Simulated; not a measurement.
No III, configuration [Rn] 5f14.

All-electron calculation, non-relativistic Kohn-Sham, r2SCAN, spin-unpolarised, spherical densities, point nucleus; meta-GGA in the generalised Kohn-Sham scheme; relativity is left out, which matters for an element this heavy. Program: a radial shooting solver on a logarithmic mesh with Libxc functionals.

Energy parts (eV):
total: -892384.43
kinetic: 892222.66
electron-nucleus: -2117160.61
Hartree: 346626.71
exchange-correlation: -14073.18

Orbitals (lengths in bohr, moments of r in powers of bohr; r(max) is where P^2 peaks; r(90%) holds 90 % of the orbital's charge):
orbital,occ.,eigenvalue (eV),r(max),<r^2>,<1/r>,r(90%)
1s,2,-124582.8,0.009841,0.0002932,101.4,0.0263
2s,2,-22101.13,0.05307,0.004466,24.17,0.0945
2p,6,-21450.97,0.04104,0.003271,24.21,0.0838
3s,2,-5772.327,0.1425,0.02647,9.616,0.222
3p,6,-5447.625,0.1332,0.02404,9.579,0.214
3d,10,-4841.525,0.1035,0.01802,9.536,0.191
4s,2,-1542.684,0.3063,0.1143,4.456,0.453
4p,6,-1386.476,0.3022,0.1136,4.380,0.454
4d,10,-1094.229,0.2887,0.1100,4.239,0.455
4f,14,-686.2220,0.2405,0.09757,4.035,0.443
5s,2,-346.3901,0.6144,0.4620,2.118,0.904
5p,6,-281.6854,0.6282,0.4957,2.029,0.942
5d,10,-166.3930,0.6604,0.5916,1.833,1.05
6s,2,-54.7110,1.333,2.468,0.8631,2.12
6p,6,-37.2471,1.461,3.140,0.7609,2.42
5f,14,-29.1209,0.7547,1.129,1.368,1.53

The highest occupied level is 5f at -29.121 eV. The density falls to 0.001 e/bohr^3 at r = 3.46 bohr. The electron density at the nucleus is 7.685e+05 e/bohr^3. Summed over all electrons, <r^2> = 53.18 bohr^2, which gives a Langevin (diamagnetic) susceptibility term of -42.1 x 10^-6 cm^3/mol.

The run behind this needed 0.15 s of wall time on one thread (processor not recorded).
